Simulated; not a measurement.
Geometry (Å), basis def2-SVPD:
```xyz
2

Mo     0.00000     0.00000    -0.27164
O      0.00000     0.00000     1.42610
```

Output of a run of the program:

```
Functional definition: HF
integrals: 0.04 GiB planned
548 factors; integrals over basis functions are off by at most 1.3e-3 eV
mean field: 0.12 GiB planned
mean field evaluation 1: about -3848.8511 eV, gradient 6.0e1 eV
mean field evaluation 2: about -3848.9580 eV, gradient 6.0e1 eV
mean field evaluation 4: about -3863.9099 eV, gradient 6.1e0 eV
mean field evaluation 8: about -3864.3500 eV, gradient 1.6e0 eV
mean field evaluation 16: about -3865.2185 eV, gradient 2.4e-3 eV
mean field evaluation 32: about -3842.0899 eV, gradient 9.1e1 eV
mean field evaluation 64: about -3865.2185 eV, gradient 1.4e-2 eV
mean field evaluation 96: about -3865.2218 eV, gradient 2.5e-2 eV
mean field evaluation 128: about -3861.4815 eV, gradient 7.0e-1 eV
mean field evaluation 160: about -3865.2178 eV, gradient 1.9e-6 eV
mean field evaluation 192: about -3865.2164 eV, gradient 2.8e-1 eV
mean field evaluation 224: about -3861.2737 eV, gradient 1.5e0 eV
mean field evaluation 256: about -3864.4204 eV, gradient 3.5e0 eV
mean field evaluation 288: about -3865.2211 eV, gradient 8.6e-2 eV
mean field evaluation 320: about -3865.2174 eV, gradient 1.4e-1 eV
mean field evaluation 352: about -3857.7142 eV, gradient 3.4e1 eV
mean field evaluation 384: about -3860.9716 eV, gradient 2.0e0 eV
mean field evaluation 416: about -3859.9708 eV, gradient 1.2e1 eV
mean field evaluation 448: about -3865.2176 eV, gradient 1.6e-1 eV
mean field evaluation 480: about -3861.7785 eV, gradient 1.4e1 eV
mean field evaluation 512: about -3865.2126 eV, gradient 3.8e-1 eV
mean field evaluation 544: about -3864.6345 eV, gradient 3.5e0 eV
mean field evaluation 576: about -3863.5796 eV, gradient 1.7e-3 eV
mean field evaluation 608: about -3862.3842 eV, gradient 1.7e-2 eV
mean field evaluation 640: about -3863.5785 eV, gradient 2.2e-1 eV
mean field evaluation 672: about -3863.1193 eV, gradient 1.0e1 eV
mean field evaluation 704: about -3859.9706 eV, gradient 1.7e1 eV
mean field evaluation 736: about -3862.4784 eV, gradient 3.4e-2 eV
mean field evaluation 768: about -3862.6350 eV, gradient 5.6e-2 eV
mean field evaluation 800: about -3857.9937 eV, gradient 3.1e1 eV
mean field evaluation 832: about -3862.4234 eV, gradient 3.5e0 eV
mean field evaluation 864: about -3865.2178 eV, gradient 8.7e-4 eV
mean field evaluation 896: about -3865.2143 eV, gradient 2.1e-1 eV
mean field evaluation 928: about -3865.2213 eV, gradient 4.6e-2 eV
mean field evaluation 960: about -3861.7131 eV, gradient 2.2e-3 eV
mean field evaluation 992: about -3861.6766 eV, gradient 4.2e-1 eV
mean field evaluation 1024: about -3861.7131 eV, gradient 6.3e-3 eV
mean field evaluation 1056: about -3862.1081 eV, gradient 8.1e-3 eV
mean field evaluation 1088: about -3862.1121 eV, gradient 1.5e-2 eV
mean field evaluation 1120: about -3861.4156 eV, gradient 1.8e-1 eV
mean field evaluation 1152: about -3861.4022 eV, gradient 1.2e-3 eV
mean field evaluation 1184: about -3861.1088 eV, gradient 3.8e-2 eV
mean field evaluation 1216: about -3861.0129 eV, gradient 1.2e0 eV
mean field evaluation 1248: about -3861.1090 eV, gradient 2.9e-3 eV
mean field evaluation 1280: about -3860.0379 eV, gradient 1.2e1 eV
mean field evaluation 1312: about -3861.9209 eV, gradient 1.4e1 eV
mean field evaluation 1344: about -3865.1771 eV, gradient 5.2e-1 eV
mean field evaluation 1376: about -3864.7979 eV, gradient 1.6e0 eV
mean field evaluation 1408: about -3865.2178 eV, gradient 7.4e-4 eV
mean field evaluation 1440: about -3865.2177 eV, gradient 2.2e-2 eV
mean field evaluation 1472: about -3862.6352 eV, gradient 2.4e-2 eV
mean field evaluation 1504: about -3863.5796 eV, gradient 2.7e-3 eV
mean field evaluation 1536: about -3862.3410 eV, gradient 3.9e-1 eV
mean field evaluation 1568: about -3862.8262 eV, gradient 1.5e-3 eV
mean field evaluation 1600: about -3862.6352 eV, gradient 5.9e-4 eV
mean field -3865.22193753 eV, -142.0442862629 hartree, gradient 8.7e-6 eV, S^2 4.601366; 30 other end points of the search recorded, 0 dependent functions left out
determinant -3865.22193753 eV, -142.0442862629 hartree, with singles and doubles -3873.33829769 eV, -142.3425569971 hartree
determinant -3865.21851766 eV, -142.0441605848 hartree, with singles and doubles -3873.34310387 eV, -142.3427336209 hartree
determinant -3865.21776313 eV, -142.0441328565 hartree, with singles and doubles -3872.95602842 eV, -142.3285088607 hartree
determinant -3863.57959863 eV, -141.9839314212 hartree, with singles and doubles -3871.24089841 eV, -142.2654789953 hartree
determinant -3863.57286338 eV, -141.9836839055 hartree, with singles and doubles -3871.22637296 eV, -142.2649451950 hartree
determinant -3862.82615377 eV, -141.9562428336 hartree, with singles and doubles -3870.87927567 eV, -142.2521896046 hartree
determinant -3862.63517497 eV, -141.9492244921 hartree, with singles and doubles -3868.85187486 eV, -142.1776839990 hartree
determinant -3862.47975780 eV, -141.9435130162 hartree, with singles and doubles -3870.29782046 eV, -142.2308215197 hartree
determinant -3862.38433255 eV, -141.9400062030 hartree, with singles and doubles -3868.46947744 eV, -142.1636311532 hartree
determinant -3862.11215932 eV, -141.9300040214 hartree, with singles and doubles -3868.44355743 eV, -142.1626786105 hartree
determinant -3862.10808837 eV, -141.9298544166 hartree, with singles and doubles -3868.43732552 eV, -142.1624495919 hartree
determinant -3865.22193753 eV, -142.0442862629 hartree, with singles and doubles -3873.44178705 eV, -142.3463601611 hartree
determinant -3865.21851766 eV, -142.0441605848 hartree, with singles and doubles -3873.44446658 eV, -142.3464586317 hartree
determinant -3865.21776313 eV, -142.0441328565 hartree, with singles and doubles -3873.06091000 eV, -142.3323631873 hartree
5 core orbitals not correlated
reference -3865.21851766 eV, -142.0441605848 hartree; 7, 4 occupied and 45, 48 virtual orbitals, 548 factors
second order -7.16996483 eV of doubles, -0.00000000 eV of singles
coupled cluster: 0.16 GiB planned
cycle   1  -8.22594719 eV  change    1.7e-6 eV  update   3.7e-6
coupled cluster: 0.16 GiB planned
perturbative correction -0.42254903 eV, -0.0155283903 hartree
WARN: the results are in doubt because among natural orbitals full CI differs from the method by -0.092 eV
Total energy: -3873.86701387 eV, -142.3619869585 hartree
In doubt: among natural orbitals full CI differs from the method by -0.092 eV
```

Task: Write an input that produces this run.

Result: One answer among several that fit: 
Input:
```yaml
crystal:
  periodic: [false, false, false]
  atoms:
    - {symbol: Mo, position_ang: [-0.00000000, -0.00000000, -0.27163816]}
    - {symbol: O, position_ang: [0.00000000, 0.00000000, 1.42610032]}
basis:
  gaussian:
    orbitals: def2-SVPD
total_charge: 1
magnetization: {spin_polarized: true, initial_magnetization: 3}
correlation: {method: ccsd_t, electrons: outside_noble_gas}
```

This state (charge 1, quartet) is run at the relaxed geometry of the species with charge 0 and multiplicity 5.

The program attaches cautions to this result: large difference.

The reference determinant (-3865.2185 eV) is a saddle point of the unrestricted Hartree-Fock energy. It lies just above the lowest solution found (-3865.2219 eV, <S^2> 4.60), but gives the lowest CCSD energy of the three determinants carried that far. It is spin-contaminated: <S^2> is 4.65 against 3.75 for a pure state.
